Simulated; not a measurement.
Correlation energies from several functionals, in hartree. Species: O+ [He] 2s2 2p3; Th4+ [Rn]; Ba+ [Xe] 6s1; Ac2+ [Rn] 7s1. Method: non-relativistic Kohn-Sham, PBE, spin-polarised, spherical densities, point nucleus; computed with a radial shooting solver on a logarithmic mesh with Libxc functionals. Every spin shell is full or empty, so the densities are truly spherical. Functionals are evaluated on that one density, not self-consistently.

| functional | O+ | Th4+ | Ba+ | Ac2+ |
|---|---|---|---|---|
| PW92 | -0.45912 | -9.2452 | -5.3203 | -9.2125 |
| LYP | -0.20730 | -4.7584 | -2.8078 | -4.7573 |
| P86 | -0.20572 | -6.1309 | -3.3917 | -6.1158 |
| AM05 | -0.40993 | -8.7299 | -4.9644 | -8.6955 |
| OP (B88) | -0.20869 | -4.6813 | -2.7271 | -4.6687 |
| revTPSS | -0.20089 | -5.4942 | -3.0214 | -5.4777 |
| r2SCAN | -0.19053 | -5.4988 | -3.0069 | -5.4966 |
| Tao-Mo | -0.16149 | -5.3392 | -2.8890 | -5.3214 |

Time and hardware: 4 timed runs behind this needed 0.09 to 0.3 s of wall time each, on one thread (processor not recorded).
